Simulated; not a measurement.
The numbers below are computed, except where a source is named.
Species: the technetium ion Tc35+. Configuration: [He] 2s2 2p2 3s2 (not the ground configuration).

Level of theory: scalar-relativistic Kohn-Sham, PW91, spin-polarised, spherical densities, finite nucleus; open shells are filled with parallel spins first (spin-orbit coupling, left out, can overturn this in heavy ions); Fermi nuclear charge, rms radius 4.4112 fm (a radial shooting solver on a logarithmic mesh with Libxc functionals).

Energy parts (hartree):
part                       energy
total                 -2865.30753
kinetic                2991.43142
electron-nucleus      -6038.96564
Hartree                 234.39759
exchange-correlation    -52.17089

Orbitals (lengths in bohr, moments of r in powers of bohr; r(max) is where P^2 peaks):
[
 {"orbital": "1s up", "occ.": "1", "eigenvalue (hartree)": "-865.9820", "<r^2>": "0.001576", "<r^4>": "6.408e-06", "r(max)": "0.02226", "<r>": "0.03419"},
 {"orbital": "1s down", "occ.": "1", "eigenvalue (hartree)": "-865.2148", "<r^2>": "0.001573", "<r^4>": "6.385e-06", "r(max)": "0.02225", "<r>": "0.03416"},
 {"orbital": "2s up", "occ.": "1", "eigenvalue (hartree)": "-193.4115", "<r^2>": "0.02373", "<r^4>": "0.0009401", "r(max)": "0.1223", "<r>": "0.1423"},
 {"orbital": "2s down", "occ.": "1", "eigenvalue (hartree)": "-192.1233", "<r^2>": "0.02387", "<r^4>": "0.0009530", "r(max)": "0.1225", "<r>": "0.1427"},
 {"orbital": "2p up", "occ.": "2", "eigenvalue (hartree)": "-184.8599", "<r^2>": "0.01810", "<r^4>": "0.0006269", "r(max)": "0.09668", "<r>": "0.1224"},
 {"orbital": "2p down", "occ.": "0", "eigenvalue (hartree)": "-183.3054", "<r^2>": "0.01825", "<r^4>": "0.0006384", "r(max)": "0.09695", "<r>": "0.1228"},
 {"orbital": "3s up", "occ.": "1", "eigenvalue (hartree)": "-79.75092", "<r^2>": "0.1281", "<r^4>": "0.02376", "r(max)": "0.3207", "<r>": "0.3358"},
 {"orbital": "3s down", "occ.": "1", "eigenvalue (hartree)": "-79.53665", "<r^2>": "0.1288", "<r^4>": "0.02401", "r(max)": "0.3217", "<r>": "0.3367"}
]

The highest occupied level is 3s down at -2164.3 eV. The configuration is held as typed, so some empty levels lie below it. Spin moment in Bohr magnetons: 2. The spin density at the nucleus is -4.36 e/bohr^3 (1s -62.83, 2s 48.07, 3s 10.40). The electron density at the nucleus is 1.046e+05 e/bohr^3 (large components only). The density falls to 0.001 e/bohr^3 at r = 0.85 bohr. Summed over all electrons, <r^2> = 0.3439 bohr^2, which gives a Langevin (diamagnetic) susceptibility term of -0.272 x 10^-6 cm^3/mol.

Run on one thread of a shared host, so times are rough (Arm Neoverse V2): 0.09 s of CPU time, 0.09 s wall, 18 iterations on 2189 mesh points.
